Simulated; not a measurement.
Reactions of `[NH2][SnH2][NH2]`.

Calculated with an electronic-structure code (gas phase, PBE0-D4/def2-TZVP geometries, no zero-point term in ΔE). CBS: MP2 limit from def2 TZ/QZ plus the TZ coupled-cluster correction, frozen cores. This one scheme is used for every species. DFT in def2-TZVPP. Elements past krypton have def2 core potentials. For Br, In, Sn outer-core shells are correlated without core-valence functions, which leaves a few kJ/mol of doubt a bond. Scalar relativity is left out up to krypton. One conformer a species, not always the lowest.

| reaction | CCSD(T)/CBS(def2) (kcal/mol) |
| --- | --- |
| `[NH2][SnH2][NH2]` + `NC(=S)[SiH2]O` → `[NH2][SnH2][SiH2]O` + `NC(N)=S` | ? |
| `[NH2][SnH2][NH2]` + `FBC[SiH3]` → `[NH2][SnH2][CH2][SiH3]` + `NBF` | ? |
| `[NH2][SnH2][NH2]` + `NC1O[SiH2]O1` → `[NH2][SnH]([NH2])[NH2]` + `C1O[SiH2]O1` | -6.5 |
| `[NH2][SnH2][NH2]` + `C[SiH](Cl)Br` → `[NH2][SnH2][Cl]` + `C[SiH](N)Br` | -15.9 |
| `[NH2][SnH2][NH2]` + `B[SiH]([SiH3])Cl` → `[BH2][SnH2][NH2]` + `N[SiH]([SiH3])Cl` | -14.7 |
| `[NH2][SnH2][NH2]` + `F[SiH](F)Cl` → `[NH2][SnH2][F]` + `N[SiH](F)Cl` | ? |
| `[NH2][SnH2][NH2]` + `C#COC` → `C#C[O][SnH2][NH2]` + CH₃NH₂ | -15.3 |
| `[NH2][SnH2][NH2]` + `CO[SiH2]CF` → `[NH2][SnH2][F]` + `CO[SiH2]CN` | -22.2 |
| `[NH2][SnH2][NH2]` + `C=C(O)OC` → `[NH2][SnH2][OH]` + `C=C(N)OC` | -7.7 |
| `[NH2][SnH2][NH2]` + `[CH3][In]([OH])[Cl]` → `[NH2][SnH2][OH]` + `[CH3][In]([NH2])[Cl]` | -2.1 |

Problem. Fill in the missing values. (Estimate.)

Solution. Computed: `[NH2][SnH2][NH2]` + `NC(=S)[SiH2]O` → `[NH2][SnH2][SiH2]O` + `NC(N)=S`: -1.7 kcal/mol; `[NH2][SnH2][NH2]` + `FBC[SiH3]` → `[NH2][SnH2][CH2][SiH3]` + `NBF`: -25.3 kcal/mol; `[NH2][SnH2][NH2]` + `F[SiH](F)Cl` → `[NH2][SnH2][F]` + `N[SiH](F)Cl`: +1.9 kcal/mol.

Largest T1 diagnostic: 0.017, for `NC(=S)[SiH2]O`.

Wall times of runs on species here (5 to 14 atoms): PBE0-D4/def2-TZVPP single point (29 runs), 0.45 to 5.5 s each on 2 to 4 threads; CCSD(T)/def2-TZVPP single point (29 runs), 2.3 s to 7.1 min each on 2 to 4 threads, plus one NVIDIA H100 GPU for 2 of the runs. They ran on various AMD EPYC, Arm Neoverse and Intel Xeon processors (where recorded). Some hosts and some GPUs were shared, so the times are rough. The program was a development build.
